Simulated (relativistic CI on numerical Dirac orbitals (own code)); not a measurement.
## Line list: Electric-dipole lines, No⁴²⁺

These numbers are calculated, not measured: Dirac-Coulomb-Breit CI, orbitals from a KLI potential per configuration, a model potential for QED, unscaled Slater integrals (own radial code, finite nucleus).

CI space (outside the closed core [Ar] 3d10 4s2): 4p⁶4d¹⁰4f¹⁴, 4p⁶4d¹⁰4f¹³5s, 4p⁶4d¹⁰4f¹²5s², 4p⁶4d¹⁰4f¹³5p, 4p⁶4d¹⁰4f¹²5s5p, 4p⁶4d¹⁰4f¹³5d, 4p⁶4d¹⁰4f¹²5p², 4p⁶4d¹⁰4f¹²5s5d, 4p⁶4d⁹4f¹⁴5s, 4p⁶4d⁹4f¹³5s², 4p⁶4d¹⁰4f¹³5f, 4p⁶4d¹⁰4f¹²5p5d, 4p⁶4d⁹4f¹³5s5p, 4p⁶4d⁹4f¹⁴5p, 4p⁶4d¹⁰4f¹³6s, 4p⁶4d¹⁰4f¹²5d², 4p⁶4d¹⁰4f¹³5g, 4p⁶4d⁹4f¹³5p², 4p⁶4d⁹4f¹³5s5d, 4p⁶4d¹⁰4f¹³6p, 4p⁶4d⁸4f¹⁴5s², 4p⁶4d⁹4f¹⁴5d, 4p⁵4d¹⁰4f¹³5s², 4p⁶4d¹⁰4f¹³6d, 4p⁶4d⁹4f¹³5p5d, 4p⁵4d¹⁰4f¹⁴5s, 4p⁶4d⁸4f¹⁴5s5p, 4p⁶4d¹⁰4f¹³6f, 4p⁵4d¹⁰4f¹³5s5p, 4p⁶4d⁹4f¹⁴5f, 4p⁶4d¹⁰4f¹³7s, 4p⁶4d⁹4f¹³5d², 4p⁶4d⁸4f¹⁴5p², 4p⁶4d¹⁰4f¹³7p, 4p⁶4d⁸4f¹⁴5s5d, 4p⁵4d¹⁰4f¹⁴5p. Levels of other configurations are missing.

```tsv
λ vac (Å)	Lower	Upper	A (s⁻¹)	gf	Branching (%)
28.047	4p⁶4d¹⁰4f¹³5s ¹F°3 [3]	4p⁶4d⁹4f¹⁴5s ¹D2 [99]	4.23e+12	2.49e+00	95.4
28.076	4p⁶4d¹⁰4f¹³5p ³G4 [7]	4p⁶4d⁹4f¹⁴5p ³F°3 [121]	4.05e+12	3.35e+00	90.5
28.093	4p⁶4d¹⁰4f¹³5s ³F°4 [2]	4p⁶4d⁹4f¹⁴5s ³D3 [97]	4.06e+12	3.37e+00	92.2
28.112	4p⁶4d¹⁰4f¹³5p ³G5 [10]	4p⁶4d⁹4f¹⁴5p ³F°4 [339]	4.91e+12	5.23e+00	75.8
42.119	4p⁶4d¹⁰4f¹²5s5p ³I°7 [36]	4p⁶4d¹⁰4f¹²5s5d ³K8 [323]	2.60e+12	1.18e+01	98.4
42.485	4p⁶4d¹⁰4f¹³5p ³D3 [6]	4p⁶4d¹⁰4f¹³5d ³F°3 [35]	1.68e+12	3.19e+00	75.6
42.796	4p⁶4d¹⁰4f¹³5p ³G3 [8]	4p⁶4d¹⁰4f¹³5d ³H°4 [51]	2.20e+12	5.44e+00	97.3
42.847	4p⁶4d¹⁰4f¹³5p ³G4 [7]	4p⁶4d¹⁰4f¹³5d ³H°5 [34]	2.20e+12	6.67e+00	97.5
49.331	4p⁶4d¹⁰4f¹²5s² ¹I6 [26]	4p⁶4d¹⁰4f¹²5s5p ¹I°6 [196]	1.92e+12	9.10e+00	99.9
49.640	4p⁶4d¹⁰4f¹²5s² ³H6 [18]	4p⁶4d¹⁰4f¹²5s5p ³H°6 [136]	1.82e+12	8.72e+00	99.9
49.840	4p⁶4d¹⁰4f¹²5s² ³F4 [19]	4p⁶4d¹⁰4f¹²5s5p ³G°5 [138]	1.49e+12	6.09e+00	83.0
50.106	4p⁶4d¹⁰4f¹²5s² ³H5 [22]	4p⁶4d¹⁰4f¹²5s5p ³I°6 [167]	1.76e+12	8.62e+00	99.9
50.146	4p⁶4d¹⁰4f¹²5s² ¹I6 [26]	4p⁶4d¹⁰4f¹²5s5p ¹K°7 [187]	1.69e+12	9.58e+00	100.0
50.173	4p⁶4d¹⁰4f¹²5s² ³H6 [18]	4p⁶4d¹⁰4f¹²5s5p ³I°7 [133]	1.76e+12	9.95e+00	100.0
50.487	4p⁶4d¹⁰4f¹³5s ³F°4 [2]	4p⁶4d¹⁰4f¹³5p ³F4 [13]	7.70e+11	2.65e+00	59.6
51.096	4p⁶4d¹⁰4f¹³5s ¹F°3 [3]	4p⁶4d¹⁰4f¹³5p ¹F3 [12]	9.58e+11	2.62e+00	77.8
51.307	4p⁶4d¹⁰4f¹³5s ³F°4 [2]	4p⁶4d¹⁰4f¹³5p ³G5 [10]	1.24e+12	5.39e+00	100.0
51.310	4p⁶4d¹⁰4f¹³5s ³F°3 [5]	4p⁶4d¹⁰4f¹³5p ³G4 [15]	1.24e+12	4.40e+00	99.6
74.572	4p⁶4d¹⁰4f¹³5p ³G4 [15]	4p⁶4d¹⁰4f¹³5d ³H°5 [90]	5.88e+11	5.40e+00	99.6
74.636	4p⁶4d¹⁰4f¹³5p ³G5 [10]	4p⁶4d¹⁰4f¹³5d ³H°6 [62]	5.78e+11	6.28e+00	99.9
```

Terms are leading LS components. Brackets give the number of a level in order of energy, since labels repeat. The list gives strong lines, with weight on those to low levels, without lines whose two gauges differ by over a factor of 2.5, among the lowest 400 of 4998 levels, so that lines to higher ones, which can be the strongest, are missing. Levels whose partners in the same complex of configurations lie outside the list can be far off, and so can their lines. Rates are taken at the computed energies, electric ones in the length gauge.

At this charge energies of transitions that change n are usually good to better than 1 %, and those within a shell (Δn = 0) to a few per cent.

LS names give the leading component of a level, which can be under half, so a name can repeat, a term be missing and a line seem to break the LS rules.

The run behind this needed 8.3 s (wall time) on one thread (processor not recorded).
